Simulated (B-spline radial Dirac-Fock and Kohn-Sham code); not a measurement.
**Binding energies of U⁵⁸⁺**

System: the U⁵⁸⁺ ion in the configuration [Ar] 3d10 4s2 4p4; nuclear rms radius 5.8571 fm (A = 238).

Level of theory: Dirac-Fock ΔSCF + Breit + QED; a B-spline atomic structure program. The model has no electron correlation. Energies are counted from the vacuum level. Not every subshell is listed.

All terms are in eV, carry their sign (relaxation lowers the binding energy) and add up to the binding energy; ⟨r⟩ is the mean radius of the orbital in the initial state.

```
subshell  −ε (Koopmans)  relaxation    Gaunt  retardation      QED  binding energy  ⟨r⟩ (bohr)
       K       119829.0      -63.30  -533.53        51.71  -256.20        119027.6       0.014
      L1        25287.0      -24.04   -66.40         5.29   -42.53         25159.3       0.056
      L2        24486.5      -29.19  -109.84        10.35    -3.36         24354.4       0.046
      M1         8815.0       -5.05   -14.88         1.33   -10.37          8786.0       0.145
      M2         8460.8       -5.91   -23.85         2.01    -1.16          8431.9       0.136
      M4         6990.5       -6.44   -11.22         1.15     0.67          6974.7       0.132
      M5         6801.3       -5.85    -8.19         1.26     0.20          6788.7       0.137
      N1         4228.7       -0.61    -5.13         0.56    -3.46          4220.1       0.289
    N2,3         3861.7       -0.60    -6.05         1.19    -0.49          3855.8       0.308
```

For the deepest level, K (1s), the Breit terms make up -0.405 % of the binding energy, QED -0.215 % and orbital relaxation -0.053 %.

Spin-orbit splittings: 3d 185.9 eV.

Going to the tabulated ground configuration of the next ion removes an electron from N2,3 (4p), computed at 3855.8 eV. NIST lists 3753 ± 6 eV as the ionisation energy of this species (theoretical), -102.79 eV from the computed value. Where a p, d or f shell is open in either ion the computed value averages over both j values and all terms, while the table refers to the lowest levels; that difference holds spin-orbit splitting (largest in heavy or highly charged ions), term energies where several electrons share open shells, and correlation, and it can reach 10 % or more.
